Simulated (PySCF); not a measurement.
All values below come from PBE-D3(BJ)/def2-TZVP // PBE0-D4/def2-SVP in PySCF. Isolated molecules, 0 K electronic values unless said otherwise. One relaxed conformer stands for a flexible species; it need not be the lowest. 

Reference species (SMILES): `[SiH3]C([SiH3])([SiH3])[SiH3]` (neutral, multiplicity 1).

The LUMO is -1.16 eV and the HOMO–LUMO gap is 6.45 eV.

Changed species: `COC([SiH3])([SiH3])[SiH3]` (C–O–C–Si torsion 64°) (3 of 4 OCH3 replaced by SiH3; the reference has 4 of 4 OCH3 replaced by SiH3).

Problem. Predict the effect on the LUMO and HOMO–LUMO gap.

Solution. the LUMO rises by 0.28 eV, to -0.88 eV; the HOMO–LUMO gap drops by 1.49 eV, to 4.96 eV.
